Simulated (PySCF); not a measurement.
Computed data sheet: `C=C[c-]12->[Hf+]345([Cl])([Cl])([Cl])<-[cH]([cH]->3[cH]->41)[cH]->52` (Hf(C5H4vinyl)Cl3)

Compound: Hf(C5H4vinyl)Cl3, C₇H₇Cl₃Hf (singlet state).
Cartesian coordinates in Å at the PBE0-D3(BJ)/def2-SVP level; atoms count from 1:
```
atom  x, y, z in Å
Hf1    0.0060    0.6044   -1.5554
C2     0.2237   -0.2370    0.7668
C3     0.7103   -1.6118    0.8763
C4    -0.0407   -2.7141    0.7650
C5     1.0548    0.9176    0.6736
C6     0.2339    2.0488    0.4650
C7    -1.1135    1.6084    0.4353
C8    -1.1231    0.2074    0.6198
H9     1.7886   -1.7114    1.0343
H10    0.4068   -3.7065    0.8482
H11   -1.1156   -2.6698    0.5705
H12    2.1429    0.9136    0.7249
H13    0.5743    3.0743    0.3278
H14   -1.9871    2.2385    0.2699
H15   -2.0085   -0.4250    0.6353
Cl16   2.1428   -0.1205   -2.2428
Cl17  -0.3891    2.5710   -2.7871
Cl18  -1.5629   -0.9709   -2.3495
```

From PBE0-D3(BJ)/def2-SVP geometry optimisation, gas phase, def2 core potentials past Kr (PySCF):

- Point group: C1
- Rotational constants A, B, C: 0.739, 0.518, 0.494 GHz

**B3LYP/def2-SVPD ground state and vertical TDDFT (core frozen in the response) (PySCF)**

* Dipole moment: 4.11 D
* HOMO energy: -7.06 eV
* LUMO energy: -2.23 eV
* HOMO–LUMO gap: 4.83 eV
* Lowest singlet excitation: 4.17 eV (297 nm, f = 0.015)
* Strongest line among the 10 lowest singlet transitions: S2 at 4.25 eV (292 nm, f = 0.115)
* Lowest triplet excitation (Tamm–Dancoff): 3.24 eV
* Static isotropic polarisability: 158.4 au

**B3LYP/pcSseg-1 (def2-TZVP on Hf) ground state and GIAO shieldings (PySCF)**

- 13C chemical shifts (computed TMS as zero) by class: 136.7 (C3), 131.7 (C2), 128.2 (C4), 120.1 (C6/C7), 118.5 (C5/C8) ppm
- 1H chemical shifts (computed TMS as zero) by class: 6.68 (H12/H15), 6.63 (H9), 6.40 (H13/H14), 6.07 (H11), 5.74 (H10) ppm

Monoisotopic mass (most abundant isotopes): 375.9079 u.

The largest Löwdin shares of the LUMO are 0.35 on Hf1, 0.14 on C4, 0.08 on C2 and 0.08 on C3. In atomic units the dipole is 1.62 e·bohr (1 au = 2.5417 D). The rotational constants make it an asymmetric top with κ = (2B − A − C)/(A − C) = -0.8, nearer the prolate limit (−1). The vertical singlet–triplet gap S1 − T1 is 0.93 eV (TDDFT singlet less Tamm–Dancoff triplet; S1: HOMO→LUMO+1, weight 0.77; T1: HOMO→LUMO, weight 0.87). The principal polarisabilities are 141.3, 146.5 and 187.4 au; their mean is the isotropic value. The polarisability is 23.47 Å³ as a volume (1 au = 0.148185 Å³).

Atoms past krypton carry effective core potentials; spin–orbit coupling is left out. Atoms bound to Hf lack the heavy atom's spin–orbit term in their shielding, so their NMR values are less reliable. NMR classes are plain means over equivalent atoms (diastereotopic ones count apart unless rotation or inversion swaps them), as if these changed places fast; in this geometry the members of some classes differ.

Wall time of the runs with 18 atoms in the input: B3LYP/pcSseg-1 Hf:def2-TZVP NMR shielding, 1.7 min; TDDFT B3LYP/def2-SVPD, 3.2 min; PBE0-D3(BJ)/def2-SVP geometry optimisation, 24 min. They ran on one thread of AMD EPYC. The times give a sense of scale, and aren't a controlled comparison. The hosts were shared with other jobs, which can slow a run.
